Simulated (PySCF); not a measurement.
Intended: HBN, doublet, at a GFN2-xTB geometry, CCSD/6-31G* (PySCF).

The PySCF input:
```python
from pyscf import gto, scf, cc

mol = gto.M(
    atom='''
B    -0.000000   -0.000000   -0.578587
N     0.000000    0.000000    0.659477
H    -0.000000   -0.000000   -1.723400
''',
    basis='6-31g*',
    charge=0,
    spin=1,
    verbose=4,
)

mf = scf.UHF(mol)
mf.max_cycle = 2
mf.kernel()

mycc = cc.CCSD(mf)
mycc.kernel()
print('E(CCSD) = %.10f' % mycc.e_tot)
```

Output, abridged:

```
diis_space = 8
diis_damp = 0
SCF conv_tol = 1e-09
SCF conv_tol_grad = None
SCF max_cycles = 2
direct_scf = True
direct_scf_tol = 1e-13
number electrons alpha = 7  beta = 6
Set gradient conv threshold to 3.16228e-05
init E= -79.6071781888388

cycle= 1 E= -79.591022252486  delta_E= 0.0162  |g|= 0.218  |ddm|=  1.2
cycle= 2 E= -79.6223883940243  delta_E= -0.0314  |g|= 0.0896  |ddm|= 0.259
SCF not converged.
SCF energy = -79.6223883940243 after 2 cycles  <S^2> = 0.7515366  2S+1 = 2.001536

******** <class 'pyscf.cc.uccsd.UCCSD'> ********
CC2 = 0
CCSD nocc = (np.int64(7), np.int64(6)), nmo = (30, 30)
max_cycle = 50
direct = 0
conv_tol = 1e-07
conv_tol_normt = 1e-06
diis_space = 6
diis_start_cycle = 0
diis_start_energy_diff = 1e+09
Init t2, MP2 energy = -0.1965644661883
Init E_corr(UCCSD) = -0.201252643782005
cycle = 1  E_corr(UCCSD) = -0.21332561194766  dE = -0.0120729682  norm(t1,t2) = 0.077163
cycle = 2  E_corr(UCCSD) = -0.220036014189666  dE = -0.00671040224  norm(t1,t2) = 0.0229076
cycle = 3  E_corr(UCCSD) = -0.221056947224493  dE = -0.00102093303  norm(t1,t2) = 0.0132894
cycle = 4  E_corr(UCCSD) = -0.222626709756943  dE = -0.00156976253  norm(t1,t2) = 0.00621823
cycle = 5  E_corr(UCCSD) = -0.222494625573596  dE = 0.000132084183  norm(t1,t2) = 0.00165431
cycle = 6  E_corr(UCCSD) = -0.22249517160423  dE = -5.46030635e-07  norm(t1,t2) = 0.000833859
cycle = 7  E_corr(UCCSD) = -0.222526590497312  dE = -3.14188931e-05  norm(t1,t2) = 0.000422193
cycle = 8  E_corr(UCCSD) = -0.22252620208913  dE = 3.88408182e-07  norm(t1,t2) = 0.000132267
cycle = 9  E_corr(UCCSD) = -0.222523759951355  dE = 2.44213778e-06  norm(t1,t2) = 6.61328e-05
cycle = 10  E_corr(UCCSD) = -0.222523713214878  dE = 4.67364777e-08  norm(t1,t2) = 2.5178e-05
cycle = 11  E_corr(UCCSD) = -0.222523818271012  dE = -1.05056134e-07  norm(t1,t2) = 1.06408e-05
cycle = 12  E_corr(UCCSD) = -0.222523722916724  dE = 9.53542877e-08  norm(t1,t2) = 3.71849e-06
cycle = 13  E_corr(UCCSD) = -0.222523690063914  dE = 3.28528103e-08  norm(t1,t2) = 1.74139e-06
cycle = 14  E_corr(UCCSD) = -0.222523646596937  dE = 4.34669768e-08  norm(t1,t2) = 8.40777e-07
UCCSD converged
E(UCCSD) = -79.84491204062125  E_corr = -0.2225236465969369
E(CCSD) = -79.8449120406
```

Problem. Diagnose this run.

Solution. The correlated step ran on an unconverged SCF. The run doesn't converge: `SCF not converged.`. Mend: converge the SCF first.
```diff
 mf = scf.UHF(mol)
-mf.max_cycle = 2
 mf.kernel()
```
The mended run converges to -79.84534 Eh.
